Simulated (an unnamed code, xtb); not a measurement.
One kind of start relaxed at several levels (xtb for GFN2-xTB, else the unnamed code in def2-TZVP; the unnamed code runs restricted): 1,3-disilacyclobutane (intended: SMILES C1[SiH2]C[SiH2]1), positions of C3 and Si4 exchanged. The coordinates below are the GFN2-xTB start; the PBE and PBE0 runs began from a force-field geometry with the same exchange.

```xyz
12

C      0.0377     1.0747     0.7792
Si     0.0964     0.8080    -1.1213
C     -0.1304    -0.8064     1.1190
Si     0.0033    -1.0772    -0.7766
H     -0.7934     1.6803     1.1316
H      0.9381     1.5226     1.1936
H     -1.0620     1.3475    -1.8396
H      1.3283     1.2612    -1.7741
H     -0.8442    -1.5857    -1.2303
H      0.8887    -1.6300    -1.0844
H     -1.4193    -1.2007     1.6949
H      0.9569    -1.3943     1.9081
```
Charge 0, spin multiplicity 1.

Bonds are judged by distance (1.2 times the sum of covalent radii, 1.32 for bridging hydrogen, 1.5 where pieces are held stiffly; atoms across a flat four-ring of two O, N, S or halogen bridges, and doubly bridged s-block atoms, are not joined).

```json
[
 {"level": "GFN2-xTB", "first stationary point": "minimum", "lowering from it (kcal/mol)": "0.0", "final structure": "C1C[SiH2][SiH2]1", "point group": "C2", "C–C bonds (Å)": "1.550", "C–Si bonds (Å)": "1.925", "Si–Si bonds (Å)": "2.324", "lowest mode (cm⁻¹)": "63", "rough cost (core-s, shared machine)": "-"},
 {"level": "PBE", "first stationary point": "minimum", "lowering from it (kcal/mol)": "0.0", "final structure": "C1C[SiH2][SiH2]1", "point group": "C2", "C–C bonds (Å)": "1.562", "C–Si bonds (Å)": "1.921", "Si–Si bonds (Å)": "2.339", "lowest mode (cm⁻¹)": "144", "rough cost (core-s, shared machine)": "300"},
 {"level": "PBE0", "first stationary point": "minimum", "lowering from it (kcal/mol)": "0.0", "final structure": "C1C[SiH2][SiH2]1", "point group": "C2", "C–C bonds (Å)": "1.553", "C–Si bonds (Å)": "1.908", "Si–Si bonds (Å)": "2.327", "lowest mode (cm⁻¹)": "150", "rough cost (core-s, shared machine)": "600"}
]
```

GFN2-xTB: Another start of this set ends 2.68 kcal/mol lower at this level (the intended structure, SMILES C1[SiH2]C[SiH2]1; D2h).
PBE: Another start of this set ends 14.8 kcal/mol lower at this level (the intended ring, puckered, with its cross-ring Si···Si contact short enough to count as a bond by the distance rule; C2v).
PBE0: Another start of this set ends 16.0 kcal/mol lower at this level (the intended ring, puckered, again with a short cross-ring Si···Si contact; C2v).
